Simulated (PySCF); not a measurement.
B(H)(F)2(NH3) (BF2H4N), SMILES FBF.N (of its parts, which are bonded in the computed structure), neutral, multiplicity 1. Geometry: r2SCAN-D4/def2-SVP.

All values below come from r2SCAN-D4/def2-SVP run with PySCF.

Harmonic wavenumbers (cm⁻¹): 138, 279, 357, 484, 563, 771, 823, 1041, 1051, 1147, 1259, 1300, 1614, 1615, 2486, 3448, 3581, 3602. Rotational constants (GHz): 8.589, 8.055, 4.695; symmetry number 1.

Problem. Work out the zero-point energy and the ideal-gas rigid-rotor harmonic-oscillator thermochemistry at 298.15 K and 1 atm.

Solution. ZPE = ½ Σ hcν = ½ × 25557 cm⁻¹ = 36.54 kcal/mol. H − E(el) = 40.26 kcal/mol. Entropy in cal/(mol K): translation 38.52, rotation 24.41, vibration 7.43, total 70.35. G − E(el) = 19.28 kcal/mol. Cp = 18.17 cal/(mol K). Modes under 150 cm⁻¹ make the vibrational entropy uncertain.
